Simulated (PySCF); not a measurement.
Species: C₃H₁₀OSSi₂.
Z-matrix (Å and degrees, GFN2-xTB geometry), rows numbered from 1:
```
C 
O   1  1.4045
C   2  1.4135  1  113.42
Si  3  1.9063  2  103.46  1  -177.79
C   4  1.9303  3  113.52  2  -175.25
S   5  1.8464  4  102.69  3   126.80
Si  6  2.1708  5   90.57  4    -6.85
H   1  1.0974  2  111.11  3    59.72
H   1  1.0882  2  106.89  3   179.14
H   1  1.0974  2  111.14  3   -61.39
H   3  1.0988  2  110.21  1   -57.50
H   3  1.0988  2  110.37  1    60.49
H   4  1.4705  3  107.50  2    62.69
H   5  1.0881  4  115.83  3    10.05
H   5  1.0863  4  115.06  3  -116.89
H   7  1.4603  4  121.65  3   134.13
H   7  1.4637  4  122.82  3   -11.76
```

Computed with PySCF, TDDFT CAM-B3LYP/def2-SVPD, vertical, gas phase, core orbitals frozen in the response.

Kohn–Sham orbitals with the atoms that hold most of them (Löwdin shares over 4%, at most four atoms; ? is withheld):

```csv
orbital,ε (eV),atoms
LUMO+2,0.93,"Si7 22%, Si4 17%, S6 11%, C3 10%"
LUMO+1,0.54,"Si7 29%, S6 22%, Si4 13%, H17 6%"
LUMO,0.47,?
HOMO,-7.91,"S6 69%, C5 11%, Si7 9%"
HOMO-1,-8.80,?
HOMO-2,-9.31,"O2 59%, C3 10%, C1 10%, H12 5%"
HOMO-3,-9.59,"C5 24%, Si7 24%, Si4 23%, H16 6%"
```

Problem. Which atoms hold the HOMO-1, and with what shares?

Solution. S6 (bonded to C and Si) 43%; Si7 (bonded to S, Si and 2 H) 17%; Si4 (bonded to 2 C, Si and H) 15%; C5 (bonded to S, Si and 2 H) 8%. By element: sulfur 43%, silicon 32%, carbon 8% or more.

Problem. Give the leading atoms of the LUMO.

Solution. S6 (bonded to C and Si) 25%; Si4 (bonded to 2 C, Si and H) 21%; Si7 (bonded to S, Si and 2 H) 16%; C5 (bonded to S, Si and 2 H) 9%. By element: silicon 36%, sulfur 25%, carbon 9% or more.

Problem. The HOMO–LUMO gap is 8.38 eV. Where does the response calculation put the lowest singlet, and from which orbitals?

Solution. S1 is at 5.02 eV (f = 0.0002), 3.36 eV below the gap, made of HOMO→LUMO (68%), HOMO→LUMO+1 (19%). Without the coupling terms of the response equations the lowest excitation would equal the gap.

Problem. One configuration dominates each of S2 and S4. Which, and how do the shares of the two leading atoms of either orbital change from the occupied to the empty one?

Solution. 
- S2 (5.25 eV, f 0.0081), HOMO→LUMO+1 (71%): S6 69% → 22%, C5 11% → at most 6%, Si7 9% → 29%
- S4 (6.01 eV, f 0.017), HOMO-1→LUMO (72%): S6 43% → 25%, Si7 17% → 16%, Si4 15% → 21%

One conformer stands for the species.

The TDDFT CAM-B3LYP/def2-SVPD run behind this (17 atoms in its input) took 2 min of wall time on one thread of Arm Neoverse V1, with a peak memory of 1.1 GiB. The host was shared with other jobs.
